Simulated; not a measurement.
Results of a calculation; reference values are marked as such.
Species: the californium ion Cf85+. Configuration: [Ne] 3s2 3p1. Level of theory: non-relativistic Kohn-Sham, LB94 model potential, spin-polarised, spherical densities, point nucleus; open shells are filled with parallel spins first (spin-orbit coupling, left out, can overturn this in heavy ions); relativity is left out, which matters for an element this heavy (a radial shooting solver on a logarithmic mesh with Libxc functionals).

Normalised radial functions P(r) = r R(r), r in bohr:

```
   r/bohr * 3p down (the largest magnitude, 3.02, reaches the edge; | marks zero)
 0.001362                             *
 0.001875                             *
 0.002603                             |*
 0.003585                             |*
 0.004976                             | *
 0.006908                             |  *
 0.009513                             |    *
  0.01321                             |       *
  0.01819                             |           *
  0.02525                             |               *
  0.03477                             |                *
  0.04826                             |          *
    0.067                           * |
  0.09226           *                 |
   0.1281  *                          |
   0.1764        *                    |
   0.2448                     *       |
   0.3372                           * |
   0.4681                             *
```

3p down (empty): eigenvalue -11786.1 eV, 1 radial node at r = 0.0646 bohr, <r> = 0.138 bohr, 90 % of the charge inside 0.203 bohr.

Timing: the run behind this took 0.13 s of wall time on one thread (processor not recorded).
